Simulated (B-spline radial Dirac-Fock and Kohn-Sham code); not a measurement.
# Photoemission from Rn²⁺ at 9600 eV, detector at θ = 30°, φ = 0°

System: radon as Rn²⁺, configuration 1s2 2s2 2p6 3s2 3p6 3d10 4s2 4p6 4d10 4f14 5s2 5p6 5d10 6s2 6p4. These are calculated numbers from a B-spline atomic structure program; the model is Dirac-Hartree-Slater photoionisation with a Latter tail; cross sections with all multipoles, angular parameters from the dipole term and its interference with E2. Thresholds are orbital energies of the model. For linearly polarised light dσ/dΩ = σ/(4π) [1 + β P₂(cos θ) + (δ + γ cos²θ) sin θ cos φ], with θ from the polarisation vector and φ the angle between the beam and the projection of the electron momentum on the plane normal to the polarisation. The dipole factor is 1 + βP₂ and the non-dipole term is the rest of the bracket. Open shells are filled statistically over j.

```
subshell  threshold (eV)  σ (kb)     β      γ       δ  dipole factor  non-dipole term  dσ/dΩ (kb/sr)
      3s          4469.4    5.12  1.88   0.09  -0.005          2.176           +0.032          0.900
   3p1/2          4169.6    7.20  1.59   0.08  -0.001          1.994           +0.030           1.16
   3p3/2          3538.9    12.9  1.70   0.15   0.028          2.061           +0.068           2.19
   3d3/2          3042.6    8.59  1.31   1.04   0.147          1.816           +0.464           1.56
   3d5/2          2909.8    11.1  1.19   1.11   0.157          1.746           +0.494           1.97
      4s          1094.1    1.50  1.89  -0.14  -0.005          2.183           -0.055          0.255
   4p1/2           960.0    1.84  1.64   0.28  -0.004          2.027           +0.104          0.312
   4p3/2           800.4    3.15  1.76   0.38   0.024          2.098           +0.154          0.565
   4d3/2           580.5    1.81  1.33   1.25   0.125          1.831           +0.530          0.339
   4d5/2           550.5    2.32  1.17   1.26   0.144          1.734           +0.545          0.420
   4f5/2           261.8   0.258  0.79   1.57   0.387          1.494           +0.784         0.0468
   4f7/2           254.4   0.312  0.76   1.56   0.401          1.473           +0.784         0.0560
      5s           232.7   0.363  1.90  -0.16  -0.005          2.184           -0.063         0.0613
   5p1/2           183.2   0.398  1.65   0.34  -0.005          2.030           +0.123         0.0682
   5p3/2           149.1   0.662  1.77   0.43   0.023          2.104           +0.173          0.120
   5d3/2           77.10   0.286  1.33   1.28   0.121          1.831           +0.540         0.0541
   5d5/2           72.34   0.362  1.17   1.29   0.142          1.729           +0.553         0.0658
      6s           44.98  0.0649  1.90  -0.17  -0.005          2.185           -0.064         0.0110
   6p1/2           32.16  0.0390  1.65   0.35  -0.005          2.031           +0.127        0.00670
   6p3/2           27.29  0.0611  1.77   0.44   0.022          2.104           +0.177         0.0111
```
